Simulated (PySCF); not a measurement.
Structure problem from calculated spectra and properties.

Formula: C5H9PS.

| Item | Value |
| --- | --- |
| Polarisability | 106.5 au [wB97X-D/def2-SVPD] |
| UV, strongest line | among the 8 lowest singlet transitions: S7 at 6.73 eV (184 nm, f = 0.112) [TDDFT wB97X-D/def2-SVPD] |
| Rotational structure | rotational constants A, B, C: 2.309, 1.512, 1.068 GHz [GFN2-xTB] |
| Dipole | 4.70 D [wB97X-D/def2-SVPD] |
| UV, first state | lowest singlet excitation: 4.81 eV (258 nm, f = 0.060) [TDDFT wB97X-D/def2-SVPD] |
| 1H NMR | chemical shifts (computed TMS as zero) by class: 6.98 (1 H), 6.95 (1 H), 6.00 (1 H), 1.94 (1 H), 1.81 (1 H), 1.36 (3 H), 0.90 (1 H) ppm [GIAO PBE0/pcSseg-1] |
| 13C NMR | chemical shifts (computed TMS as zero) by class: 149.5 (1 C), 136.3 (1 C), 31.1 (1 C), 26.9 (1 C), 18.1 (1 C) ppm [GIAO PBE0/pcSseg-1] |
| Triplet | lowest triplet excitation (Tamm–Dancoff): 4.13 eV [TDA wB97X-D/def2-SVPD] |

The electronic properties come from PySCF, for the isolated species, density fitting. Levels stand in brackets. The structure is a single GFN2-xTB conformer in the gas phase; no vibrational or solvent corrections. NMR values are class means; diastereotopic atoms form classes of their own.

Question: Give a SMILES that accounts for the data.

Answer: Numbering: `[CH2:1]=[CH:2][P@@:3]1(=[S:4])[CH2:5][C@H:6]1[CH3:7]`. 5 carbons fall into 5 classes; from least to most shielded: terminal =CH2 carbon [C1] (149.5 ppm), alkene CH carbon [C2] (136.3 ppm), ring sp3 carbon bound to phosphorus [C6] (31.1 ppm), ring sp3 carbon bound to phosphorus [C5] (26.9 ppm), methyl carbon [C7] (18.1 ppm). Hydrogen classes from least to most shielded: 1 H on a terminal =CH2 carbon, C1 (6.98 ppm), 1 H on a terminal =CH2 carbon, C1 (6.95 ppm), 1 H on an alkene CH carbon, C2 (6.00 ppm), 1 H on an sp3 carbon bound to phosphorus, C6 (1.94 ppm), 1 H on an sp3 carbon bound to phosphorus, C5 (1.81 ppm), 3 H on a methyl carbon, C7 (1.36 ppm, a mean of values up to 1.2 ppm apart in this geometry), 1 H on an sp3 carbon bound to phosphorus, C5 (0.90 ppm). The optimised geometry has point group C1 and is an asymmetric top. Structure: `C=C[P@@]1(=S)C[C@H]1C`. Computed isomers that give other values at the same levels: `C=C[C@@H]1CC[P@H]1=S` (13C chemical shifts (computed TMS as zero) by class: 144.9 (1 C), 124.3 (1 C), 62.6 (1 C), 37.9 (1 C), 23.2 (1 C) ppm); `CP1(=S)CC=CC1` (13C chemical shifts (computed TMS as zero) by class: 135.8 (2 C), 44.9 (2 C), 23.3 (1 C) ppm); `C=CP(C)(=S)C=C` (13C chemical shifts (computed TMS as zero) by class: 142.7 (2 C), 140.7 (2 C), 26.3 (1 C) ppm). The assignments are read from this structure; whether some other isomer fits the data as well wasn't checked. The mirror image fits equally.

The values belong to the conformer `[CH2:1]=[CH:2][P@@:3]1(=[S:4])[CH2:5][C@H:6]1[CH3:7]`: C1–C2–P3–S4 5°.

Wall time of the runs with 16 atoms in the input: PBE0/pcSseg-1 NMR shielding (4 runs), 25 to 73 s each; TDDFT wB97X-D/def2-SVPD, 49 s. They ran on one thread of Arm Neoverse V1 (where recorded). Each time covers all that its run computed. Some hosts were shared with other jobs, which can slow a run.
